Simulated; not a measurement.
Species: the oganesson ion Og13+. Configuration: [Hg] 5f14 6p5 6d6 (not the ground configuration).

Method: scalar-relativistic Kohn-Sham, LDA (Slater exchange, Perdew-Wang correlation), spin-polarised, spherical densities, finite nucleus; open shells are filled with parallel spins first (spin-orbit coupling, left out, can overturn this in heavy ions); Fermi nuclear charge, rms radius 6.14 fm (estimated from 0.836 A^(1/3) + 0.57 fm); computed with a radial shooting solver on a logarithmic mesh with Libxc functionals.

Energy parts (eV):
| part | energy |
|---|---|
| total | -1471634.76 |
| kinetic | 2052856.69 |
| electron-nucleus | -3994437.71 |
| Hartree | 489609.22 |
| exchange-correlation | -19662.96 |

Orbitals (lengths in bohr, moments of r in powers of bohr; r(90%) holds 90 % of the orbital's charge):
| orbital | occ. | eigenvalue (eV) | r(90%) | <r^4> |
|---|---|---|---|---|
| 1s up | 1 | -222741.8 | 0.0170 | 4.371e-08 |
| 1s down | 1 | -222741.7 | 0.0170 | 4.371e-08 |
| 2s up | 1 | -46803.56 | 0.0591 | 5.103e-06 |
| 2s down | 1 | -46803.14 | 0.0591 | 5.103e-06 |
| 2p up | 3 | -33744.39 | 0.0640 | 7.052e-06 |
| 2p down | 3 | -33743.95 | 0.0640 | 7.052e-06 |
| 3s up | 1 | -12873.86 | 0.145 | 0.0001848 |
| 3s down | 1 | -12873.57 | 0.145 | 0.0001848 |
| 3p up | 3 | -9416.851 | 0.164 | 0.0003034 |
| 3p down | 3 | -9416.567 | 0.164 | 0.0003034 |
| 3d up | 5 | -7551.393 | 0.157 | 0.0002503 |
| 3d down | 5 | -7551.033 | 0.157 | 0.0002503 |
| 4s up | 1 | -3939.043 | 0.298 | 0.003423 |
| 4s down | 1 | -3938.613 | 0.298 | 0.003423 |
| 4p up | 3 | -2823.033 | 0.344 | 0.006028 |
| 4p down | 3 | -2822.617 | 0.344 | 0.006027 |
| 4d up | 5 | -2115.657 | 0.363 | 0.007369 |
| 4d down | 5 | -2115.196 | 0.363 | 0.007367 |
| 4f up | 7 | -1488.921 | 0.353 | 0.006461 |
| 4f down | 7 | -1488.483 | 0.353 | 0.006458 |
| 5s up | 1 | -1240.407 | 0.571 | 0.04710 |
| 5s down | 1 | -1239.591 | 0.571 | 0.04710 |
| 5p up | 3 | -861.6467 | 0.674 | 0.09115 |
| 5p down | 3 | -860.8333 | 0.674 | 0.09098 |
| 5d up | 5 | -597.4677 | 0.765 | 0.1493 |
| 5d down | 5 | -596.5234 | 0.764 | 0.1484 |
| 5f up | 7 | -359.8405 | 0.896 | 0.2744 |
| 5f down | 7 | -358.4871 | 0.891 | 0.2693 |
| 6s up | 1 | -424.1850 | 1.10 | 0.6597 |
| 6s down | 1 | -421.4395 | 1.10 | 0.6502 |
| 6p up | 3 | -309.2232 | 1.34 | 1.430 |
| 6p down | 2 | -305.1874 | 1.34 | 1.419 |
| 6d up | 5 | -224.1490 | 1.61 | 2.942 |
| 6d down | 1 | -219.7196 | 1.62 | 2.979 |

The highest occupied level is 6d down at -219.72 eV. The density falls to 0.001 e/bohr^3 at r = 2.40 bohr.

Run time: the calculation behind this needed 0.44 s (wall time) on one thread (processor not recorded).
